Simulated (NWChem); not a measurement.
System meant: AlNH₃Cl₃; SMILES of its parts N.[Cl][Al]([Cl])[Cl]

The following NWChem deck was run.

```
start job
memory heap 200 mb stack 900 mb global 1100 mb
geometry units angstroms noautoz
  Al    -0.000021     0.000029     0.012160
  Cl     0.408759    -2.043466     0.409504
  Cl    -1.974099     0.667782     0.409575
  Cl     1.565327     1.375792     0.409423
  N     -0.000006    -0.000029    -2.001911
  H      0.718953     0.631906    -2.361367
  H     -0.906728     0.306581    -2.361493
  H      0.187853    -0.938639    -2.361320
end
basis spherical
  * library def2-svp
end
dft
  xc pbe0
  iterations 4
  mulliken
end
task dft energy
```

End of the output:

```
    Atom       Charge   Shell Charges
 -----------   ------   -------------------------------------------------------
    1 Al  13    13.08   2.00  1.93  0.56  0.23  5.81  1.01  0.88  0.66
    2 Cl  17    17.10   2.00  1.96  1.04  0.79  5.82  2.26  3.23  0.01
    3 Cl  17    17.10   2.00  1.96  1.04  0.79  5.82  2.26  3.23  0.01
    4 Cl  17    17.10   2.00  1.96  1.04  0.79  5.82  2.26  3.23  0.01
    5 N    7     6.94   1.97  0.69  0.41  2.21  1.63  0.03
    6 H    1     0.89   0.58  0.19  0.12
    7 H    1     0.89   0.58  0.19  0.12
    8 H    1     0.89   0.58  0.19  0.12

 center of mass
 --------------
 x =   0.00000000 y =  -0.00000000 z =   0.10438091

 moments of inertia (a.u.)
 ------------------
        1140.312892179710           0.000000000000          -0.000000000000
           0.000000000000        1140.312892179710           0.000000000000
          -0.000000000000           0.000000000000        1636.888231714381

     Multipole analysis of the density
     ---------------------------------

     L   x y z        total         alpha         beta         nuclear
     -   - - -        -----         -----         ----         -------
     0   0 0 0     -0.000000    -37.000000    -37.000000     74.000000

     1   1 0 0     -0.000000     -0.000000     -0.000000      0.000000
     1   0 1 0     -0.000000     -0.000000     -0.000000     -0.000000
     1   0 0 1     -2.545378     -1.272689     -1.272689     -0.000000

     2   2 0 0    -46.059889   -223.223625   -223.223625    400.387361
     2   1 1 0     -0.000000     -0.000000     -0.000000      0.000000
     2   1 0 1     -0.000000     -0.000000     -0.000000      0.000000
     2   0 2 0    -46.059889   -223.223625   -223.223625    400.387361
     2   0 1 1     -0.000000     -0.000000     -0.000000      0.000000
     2   0 0 2    -31.433956   -110.950444   -110.950444    190.466932

 ------------------------------------------------------------------------
 dft energy failed                                                                                  0
 ------------------------------------------------------------------------
 ------------------------------------------------------------------------
  current input line :
    21: task dft energy
 ------------------------------------------------------------------------
 ------------------------------------------------------------------------
 This type of error is most commonly associated with calculations not reaching convergence criteria
 ------------------------------------------------------------------------
 For more information see the NWChem manual at https://nwchemgit.github.io

0:dft energy failed:Received an Error in Communication
```

### Question
Find the fault in this run and fix the input.

### Answer
Convergence was not reached. Cause: the SCF was allowed too few iterations. This input runs:
```
start job
memory heap 200 mb stack 900 mb global 1100 mb
geometry units angstroms noautoz
  Al    -0.000021     0.000029     0.012160
  Cl     0.408759    -2.043466     0.409504
  Cl    -1.974099     0.667782     0.409575
  Cl     1.565327     1.375792     0.409423
  N     -0.000006    -0.000029    -2.001911
  H      0.718953     0.631906    -2.361367
  H     -0.906728     0.306581    -2.361493
  H      0.187853    -0.938639    -2.361320
end
basis spherical
  * library def2-svp
end
dft
  xc pbe0
  iterations 150
  mulliken
end
task dft energy
```
It converges to -1678.67845 Ha (PBE0/def2-SVP).
